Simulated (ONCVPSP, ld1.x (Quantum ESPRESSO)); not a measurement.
## Pseudopotentials across the periodic table

Generated with ld1.x 7.5 (TM, RRKJ, ultrasoft, PAW), atompaw 4.2 or ONCVPSP 4.0.1. The cutoff is in Ry: for ld1.x and atompaw files where the sum of valence levels is converged to 10 mRy in a Bessel basis, for ONCV files where the hardest occupied wave has 1 mHa per electron of residual kinetic energy. The error is the largest all-electron minus pseudo excitation energy over each file’s own test configurations (ionisations up to +4, promotions, holes and added fractions of an electron), all of which were solved. The labels leave out finer settings (local radius, basis sizes, second energies), which also bear on the numbers. Spin-polarised tests are not counted. The rows are a selection from randomly drawn settings: files with unsolved tests, undetermined cutoffs or missed reference levels are left out.

A true bound ghost makes a file unfit for plane-wave use even where its test errors are small: the radial tests pick states by their node count and pass the ghost by.

| element | potential | cutoff (Ry) | largest error (meV) | bound ghosts |
| --- | --- | --- | --- | --- |
| O | ONCV, PBE, scalar-relativistic, rc 0.85/1.05 (sp), local smoothed, core correction yes, reference 2s2 2p4, qcut 9.4/9.4, projectors 2/2 | 85 | +275 | none |
| Sc | ONCV, PBEsol, scalar-relativistic, rc 2.45/1.55/1.75 (spd), local smoothed, core correction no, reference 3p6 3d1 4s0.5, qcut 2.7/9.4/7, projectors 2/2/2 | 43 | -49 | s |
| Rb | RRKJ, PBE, scalar-relativistic, rc 3.30/2.10/2.55 (spd), local s, core correction yes, reference 4p6 5s1 5p0 | 25 | -189 | none |
| Rh | ONCV, PBE, scalar-relativistic, rc 1.80/1.80/2.00/2.26 (spdf), local smoothed, core correction no, reference 4s2 4p6 4d8 5s1, qcut 5.8/6.4/6.6/7.2, projectors 3/2/2/2 | 37 | -561 | s |
| I | TM semilocal, LDA (PZ), scalar-relativistic, rc 1.30/1.90/0.90 (spd), local d, core correction yes, reference 4d10 5s2 5p5 | 140 | +49 | none |
| At | ONCV, PBEsol, scalar-relativistic, rc 1.30/1.20/1.80 (spd), local smoothed, core correction no, reference 5s2 5p6 5d10 6s1.75 6p5.25, qcut 9/11.1/9.8, projectors 2/2/1 | 95 | -18 | none |
| Pu | ONCV, PBE, scalar-relativistic, rc 2.30/1.85/2.90/1.15 (spdf), local smoothed, core correction no, reference 5f5 6s2 6p6 6d1 7s2, qcut 4.2/5.2/3.9/9.1, projectors 2/3/2/3 | 273 | -69 | s, f |

Task: Fill in the row for Hg: ONCV, PBE, scalar-relativistic, rc 1.35/1.30/1.75 (spd), local smoothed, core correction no, reference 5s2 5p6 5d9, qcut 7.7/11.4/9, projectors 3/2/2.

Result: cutoff 89 Ry, largest error +21 meV, bound ghosts: none.

Task: Fill in the row for Hf: ONCV, PBE, fully relativistic, rc 1.45/1.90/3.15 (spd), local smoothed, core correction yes, reference 5s2 5p6 5d2 6s1.5, qcut 6.4/6.3/5.8, projectors 2/2/2.

Result: cutoff 39 Ry, largest error -8.4 meV, bound ghosts: none.

Task: Fill in the row for Ag: PAW, PBE, scalar-relativistic, rc 2.40/3.25/1.95 (spd), local smoothed, core correction yes, reference 4d10 5s0.75 5p0.

Result: cutoff 30 Ry, largest error -349 meV, bound ghosts: none.

Time and hardware: 10 timed runs behind this took 2.1 to 9.2 s of wall time each (median 4.2 s), on one thread (processor not recorded).
